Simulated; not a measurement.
The plutonium ion Pu49+, configuration [Kr] 4d9. All-electron calculation, scalar-relativistic Kohn-Sham, LDA (Slater exchange, VWN5 correlation), spin-polarised, spherical densities, finite nucleus; open shells are filled with parallel spins first (spin-orbit coupling, left out, can overturn this in heavy ions); Fermi nuclear charge, rms radius 5.8948 fm. Program: a radial shooting solver on a logarithmic mesh with Libxc functionals.

Normalised radial functions P(r) = r R(r), r in bohr:

r	4s up	4p down
0.000973	0.3337	0.0127
0.001227	0.3835	0.0184
0.00156	0.4387	0.0269
0.001983	0.4957	0.0392
0.002521	0.5511	0.0571
0.003205	0.5994	0.0828
0.004074	0.6327	0.1194
0.005138	0.6402	0.1686
0.006531	0.6088	0.2383
0.008303	0.5216	0.3311
0.01056	0.3633	0.4496
0.01342	0.1252	0.5915
0.01706	-0.1845	0.7448
0.02169	-0.5284	0.8812
0.02735	-0.8195	0.9504
0.03477	-0.9620	0.8889
0.0442	-0.8136	0.6195
0.05618	-0.3033	0.1100
0.07142	0.4742	-0.5629
0.0908	1.1865	-1.1583
0.1145	1.3567	-1.3164
0.1456	0.6752	-0.7672
0.1851	-0.6719	0.4160
0.2352	-1.8962	1.6358
0.2991	-2.2139	2.1488
0.3802	-1.5966	1.7365
0.4794	-0.7560	0.9331
0.6095	-0.2116	0.3055
0.7748	-0.0322	0.0563
0.985	-0.0023	0.0051

4s up: eigenvalue -3605.8 eV, 3 radial nodes at r = 0.0149, 0.0621, 0.165 bohr, <r> = 0.291 bohr, 90 % of the charge inside 0.412 bohr. 4p down: eigenvalue -3203.9 eV, 2 radial nodes at r = 0.0586, 0.171 bohr, <r> = 0.307 bohr, 90 % of the charge inside 0.439 bohr.

The run behind this needed 0.2 s of wall time on one thread (processor not recorded).
